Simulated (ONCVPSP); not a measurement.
Cutoff test, berkelium, ONCV

Bk, optimised norm-conserving Vanderbilt (ONCV), made with ONCVPSP 4.0.1 (LDA (Perdew-Wang 92), scalar-relativistic). Core [Xe] 4f14 5d10, reference 5f8 6s2 6p6 6d1 7s2. Waves: 6s+7s: rc 2.10 bohr, ncon 4, nbas 8, qcut 7.1 1/bohr, 2 projectors; 6p: rc 1.55 bohr, ncon 4, nbas 8, qcut 4.2 1/bohr, 1 projector; 6d: rc 2.85 bohr, ncon 4, nbas 9, qcut 3.9 1/bohr, 2 projectors, debl 2.2 Ha; 5f: rc 1.20 bohr, ncon 3, nbas 8, qcut 11.5 1/bohr, local. Local part: the f channel. Core correction: Teter function, parameters optimised by the program.

For each optimised wave give the share of its norm inside rc, the residual kinetic energy above qcut (Ha) and the cutoffs (Ha) for errors of 10, 1, 0.1 and 0.01 mHa per electron.

| wave | norm inside rc | residual KE | 10 mHa | 1 mHa | 0.1 mHa | 0.01 mHa |
| --- | --- | --- | --- | --- | --- | --- |
| 6s | 0.955 | 4.9e-08 | 11.9 | 15.4 | 18.3 | 20.6 |
| 7s | 0.068 | 4.4e-08 | 9.7 | 14.1 | 17.6 | 20.3 |
| 6p | 0.462 | 2.5e-02 | 15.6 | 72.7 | 86.6 | 113.1 |
| 6d | 0.503 | 2.7e-05 | 4.1 | 5.6 | 7.0 | 10.7 |
| d projector 2 | 0.168 | 6.1e-04 | 5.5 | 7.2 | 10.8 | 23.3 |
| 5f | 0.600 | 1.0e-04 | 50.0 | 58.4 | 66.5 | 214.5 |

The occupied waves need 73 Ha and 87 Ha for 1 and 0.1 mHa. Note: ghosts flagged at negative energy: s at -316.2 eV, p at -133.8 eV; GHOST(+) flagged for d at 72.2 eV. A true bound ghost makes a file unfit for plane-wave use.

The ONCVPSP run behind this took 8 s on one thread (processor not recorded).
